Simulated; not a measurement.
Species: Sg2+. Configuration: [Rn] 5f14 6d3 7s1. All-electron calculation, scalar-relativistic Kohn-Sham, PBE, spin-polarised, spherical densities, finite nucleus; open shells are filled with parallel spins first (spin-orbit coupling, left out, can overturn this in heavy ions); Fermi nuclear charge, rms radius 5.97 fm (estimated from 0.836 A^(1/3) + 0.57 fm). Program: a radial shooting solver on a logarithmic mesh with Libxc functionals.

Local quantities along the radius. ELF = 1/(1 + alpha^2) is the electron localisation function; alpha = (tau - tau_W)/tau_unif compares the Pauli kinetic energy density with that of the uniform gas (summed over spins). tau is taken from the large components.

r (bohr),ELF,alpha
0.0008851,1.000,0.01722
0.00103,1.000,0.01917
0.0012,1.000,0.02155
0.001408,0.999,0.02468
0.001639,0.999,0.02844
0.001923,0.999,0.03356
0.002239,0.998,0.03995
0.002606,0.998,0.04846
0.003059,0.996,0.06079
0.003561,0.994,0.07730
0.004179,0.990,0.1024
0.004865,0.981,0.1380
0.005663,0.965,0.1915
0.006646,0.928,0.2791
0.007737,0.857,0.4086
0.009079,0.726,0.6150
0.01057,0.561,0.8851
0.0123,0.416,1.184
0.01444,0.340,1.393
0.01681,0.351,1.360
0.01973,0.445,1.117
0.02297,0.579,0.8528
0.02673,0.693,0.6658
0.03137,0.749,0.5785
0.03652,0.733,0.6034
0.04286,0.629,0.7682
0.0499,0.467,1.069
0.05809,0.356,1.345
0.06817,0.387,1.259
0.07936,0.534,0.9345
0.09239,0.667,0.7063
0.1084,0.690,0.6705
0.1262,0.571,0.8664
0.1481,0.374,1.295
0.1724,0.346,1.374
0.2007,0.516,0.9687
0.2356,0.683,0.6814
0.2742,0.696,0.6602
0.3218,0.541,0.9217
0.3746,0.324,1.445
0.4361,0.326,1.437
0.5118,0.546,0.9123
0.5958,0.644,0.7429
0.6992,0.597,0.8208
0.814,0.508,0.9834
0.9476,0.463,1.077
1.112,0.482,1.036
1.295,0.512,0.9766
1.519,0.496,1.008
1.769,0.443,1.120
2.059,0.407,1.206
2.416,0.411,1.197
2.813,0.413,1.193
3.301,0.355,1.348
3.843,0.233,1.813
4.474,0.101,2.978
5.25,0.024,6.400
6.112,0.003,17.18
7.172,0.000,65.94

On this mesh the ELF has minima near r = 0.014, 0.058, 0.17, 0.37 bohr, which separate the shells, and maxima near 0.031 (0.75), 0.11 (0.69), 0.27 (0.70), 0.60 (0.64), 1.3 (0.51), 2.8 (0.41).

The run behind this took 0.39 s of wall time on one thread (processor not recorded).
